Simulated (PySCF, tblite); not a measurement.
Parent: `[c:1]1[cH:2][cH:3][cH:4][cH:5][cH:6]1` (doublet state), C6H5.

Computed geometry: GFN2-xTB, gas phase. Open shells are treated by occupation alone. One conformer each, not checked by frequencies here.

```tsv
coordinate of the parent	value
C1–C2	1.363 Å
C2–C3	1.394 Å
C3–C4	1.384 Å
C4–C5	1.384 Å
C5–C6	1.394 Å
C1–C6	1.363 Å
C2–C1–C6	125.0°
C1–C2–C3	117.2°
C2–C3–C4	119.8°
C3–C4–C5	120.8°
C4–C5–C6	119.8°
C1–C6–C5	117.2°
```

Q: How does the shared frame change in `[CH2:1]=[C:2]([CH3:3])[c:4]1[cH:5][cH:6][c:7][cH:8][cH:9]1` (doublet state) with C1–C2–C4–C5 136°, C9H9? Atoms pair as C1 = C7, C2 = C6, C3 = C5, C4 = C4, C5 = C9, C6 = C8 (parent first).

A: 
| parent | relative | value in the relative | change |
| --- | --- | --- | --- |
| C1–C2 | C7–C6 | 1.363 Å | 0.000 |
| C2–C3 | C6–C5 | 1.392 Å | -0.002 |
| C3–C4 | C5–C4 | 1.392 Å | +0.008 |
| C4–C5 | C4–C9 | 1.392 Å | +0.008 |
| C5–C6 | C9–C8 | 1.392 Å | -0.002 |
| C1–C6 | C7–C8 | 1.363 Å | 0.000 |
| C2–C1–C6 | C6–C7–C8 | 124.6° | -0.4 |
| C1–C2–C3 | C7–C6–C5 | 117.5° | +0.3 |
| C2–C3–C4 | C6–C5–C4 | 120.5° | +0.7 |
| C3–C4–C5 | C5–C4–C9 | 119.3° | -1.5 |
| C4–C5–C6 | C4–C9–C8 | 120.6° | +0.8 |
| C1–C6–C5 | C7–C8–C9 | 117.5° | +0.3 |

Of the parent's bonds, C3–C4 and C4–C5 change most and about equally (+0.008 Å). Bonds of the relative outside the shared frame: C1=C2 1.327, C2–C3 1.500, C2–C4 1.477 Å.

Timing: wall time 27 s, on one thread of AMD EPYC (where recorded). Some hosts were shared, so the times are rough.
